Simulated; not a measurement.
Reactions of CH₅AlOSiTe (`O[C]1([SiH3])[AlH][Te]1`).

Calculated with an electronic-structure code (gas phase, PBE0-D4/def2-TZVP geometries, no zero-point term in ΔE). CCSD(T)/CBS adds triple-zeta CCSD(T) − MP2 to the extrapolated MP2 energy (def2 sets, frozen cores). This one scheme is used for every species, atoms too. Functionals use def2-TZVPP. No spin–orbit coupling; open shells (•) take unrestricted orbitals. Spin–orbit coupling would lower the free atoms: a little for Al, C, O, Si; strongly for Te. def2 core potentials past Kr. For Te outer-core shells are correlated without core-valence functions, so the limit isn't a true one: a few kJ/mol of doubt a bond, and 10 to 20 or more in all where bonds break to atoms. Each species was taken in one conformer, which may not be the lowest. Close contacts that the SMILES don't draw, and that count in the energies: Al···Te 2.86 Å in `O=C[Te][SiH2][AlH2]`.

```json
{"reaction": "`O[C]1([SiH3])[AlH][Te]1` → `C[SiH]1[O][Al]1[TeH]`", "ωB97X-V (eV)": "-3.03", "B2PLYP (eV)": "-2.97", "CCSD(T)/CBS(def2) (eV)": "-2.92"}
{"reaction": "`O[C]1([SiH3])[AlH][Te]1` → `[TeH]C1[O][AlH][SiH2]1`", "ωB97X-V (eV)": "-0.51", "B2PLYP (eV)": "-0.31", "CCSD(T)/CBS(def2) (eV)": "-0.32"}
{"reaction": "`O[C]1([SiH3])[AlH][Te]1` → `O=C[Te][SiH2][AlH2]`", "ωB97X-V (eV)": "-0.19", "B2PLYP (eV)": "-0.09", "CCSD(T)/CBS(def2) (eV)": "-0.04"}
{"reaction": "`O[C]1([SiH3])[AlH][Te]1` → `C1[SiH2][O][AlH][Te]1`", "ωB97X-V (eV)": "-4.59", "B2PLYP (eV)": "-4.47", "CCSD(T)/CBS(def2) (eV)": "-4.52"}
{"reaction": "`O[C]1([SiH3])[AlH][Te]1` → Al• + C• + 5 H• + O• + Si• + Te•", "ωB97X-V (eV)": "31.85", "B2PLYP (eV)": "31.24", "CCSD(T)/CBS(def2) (eV)": "32.05"}
```

Largest T1 diagnostic: 0.018, for Al•.

Wall times of runs on species here (10 atoms): PBE0-D4/def2-TZVPP single point (5 runs), 4.4 to 5.5 s each; wB97X-V/def2-TZVPP single point (5 runs), 11 to 13 s each; PBE0-D4/def2-TZVP relaxation (5 runs), 35 to 71 s each; PBE0-D4/def2-TZVP vibrational analysis, 3.6 min; CCSD(T)/def2-TZVPP single point (5 runs), 4.6 to 5.4 min each. They ran on 4 threads of Arm Neoverse V1 or Arm Neoverse V2. The hosts were shared, so the times are rough. The program was a development build.
